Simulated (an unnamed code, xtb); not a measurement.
One start relaxed at several levels (xtb for GFN2-xTB, else the unnamed code in def2-TZVP; the unnamed code runs restricted): C2H8GaN, drawn as C[NH][GaH][CH3].

```xyz
12

N      0.7248    -0.3796     0.8971
Ga     0.6146     0.0070    -0.8417
C     -0.5343     1.6152    -1.4785
C     -0.0640    -1.4123     1.4959
H      0.7052     0.4344     1.5706
H      1.4385    -0.6865    -1.9907
H     -1.4806     1.1332    -1.7636
H      0.0114     2.0785    -2.3198
H     -0.6450     2.3026    -0.6239
H     -0.2619    -2.2695     0.8222
H      0.5294    -1.7967     2.3638
H     -1.0379    -1.0264     1.8686
```
Charge 0, spin multiplicity 1.

Bonds are judged by distance (1.2 times the sum of covalent radii, 1.32 for bridging hydrogen, 1.5 where pieces are held stiffly; atoms across a flat four-ring of two O, N, S or halogen bridges, and doubly bridged s-block atoms, are not joined).

```
level     first stationary point  lowering from it (kcal/mol)  final structure  point group  C–Ga bonds (Å)  C–N bonds (Å)  Ga–N bonds (Å)  lowest mode (cm⁻¹)  rough cost (core-s, shared machine)
--------  ----------------------  ---------------------------  ---------------  -----------  --------------  -------------  --------------  ------------------  -----------------------------------
GFN2-xTB                 minimum                          0.0       same bonds           Cs           2.019          1.460           1.826                  52                                    -
PBE                      minimum                          0.0       same bonds           Cs           1.975          1.453           1.838                  59                                  400
PBE0                     minimum                          0.0       same bonds           Cs               …              …               …                  58                                  900
```

Estimate the withheld PBE0 entries.


- PBE0, C–Ga bonds (Å): 1.963
- PBE0, C–N bonds (Å): 1.443
- PBE0, Ga–N bonds (Å): 1.821

GFN2-xTB: Another start of this set ends 6.99 kcal/mol lower at this level (CC[NH][GaH2]; C1).
PBE: Another start of this set ends 15.8 kcal/mol lower at this level ([CH3][Ga]([CH3])[NH2]; C2v).
PBE0: Another start of this set ends 16.2 kcal/mol lower at this level ([CH3][Ga]([CH3])[NH2]; C2v).
